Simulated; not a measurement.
## Energy profile

The step: CH₆GaNS ([CH3][NH][GaH][SH]) → CH₅N ([CH3][NH2]) + GaHS ([S][GaH]) (still joined by a long Ga–N bond); bonds formed: N2–H5; bonds broken: S4–H5; bonds weakened to dative contacts: Ga1–N2 (atoms numbered as in the saddle structure below).

```xyz
10
angstrom
Ga -0.6111 -0.6473 1.4722
N -0.3037 0.4604 -0.1201
C 0.4262 -0.0555 -1.2701
S 0.6884 0.6788 2.5224
H 0.4505 1.0299 0.9940
H -1.4872 -1.9228 1.5415
H -1.0856 1.0336 -0.4191
H 1.3388 -0.5496 -0.9246
H 0.7296 0.7554 -1.9384
H -0.1459 -0.7828 -1.8578
```

Electronic energies by CCSD(T) at an estimated basis limit (MP2 extrapolated from triple and quadruple zeta, plus CCSD(T) − MP2 in triple zeta), on PBE0-D4/def2-TZVP structures; CH$_{6}$GaNS, singlet; no counterpoise correction. Computed with an electronic-structure code (basis: def2-TZVPP and def2-QZVPP); correlated methods freeze the cores. Filled d shells of the heavier atoms are correlated. The def2 sets are not built for correlating such inner shells, so the correlated values are less sure here. Extrapolation: Hartree–Fock as exp(−7.88 √X), correlation as X^−2.97.

Q: Give the profile in kJ/mol, counted from the start structure. (An estimate is asked for; the value comes from the calculation.)

A: Computed:
```
                                                                                                                              point  kJ/mol
                                                                                                                    start structure     0.0
                                                                                                                             saddle   121.3
                                                                                                                      end structure    23.8
separated: GaHS (linked as [S][GaH]; Ga1, S4, H6; singlet) + CH$_{5}$N (linked as [CH3][NH2]; N2, C3, H5, H7, H8, H9, H10; singlet)   117.2
```

No T1 diagnostic of these runs exceeds 0.019.

For scale, one of the runs: CCSD(T)/def2-TZVPP, 236 basis functions, launched by `dft run in.yaml --threads 4 --pin off --events-out ev --progress --plain --max-ram 9574MiB`. The run took 2.5 min on 4 CPU threads of an Arm Neoverse V1 (shared host), with 4.2 GiB of host memory at its peak.
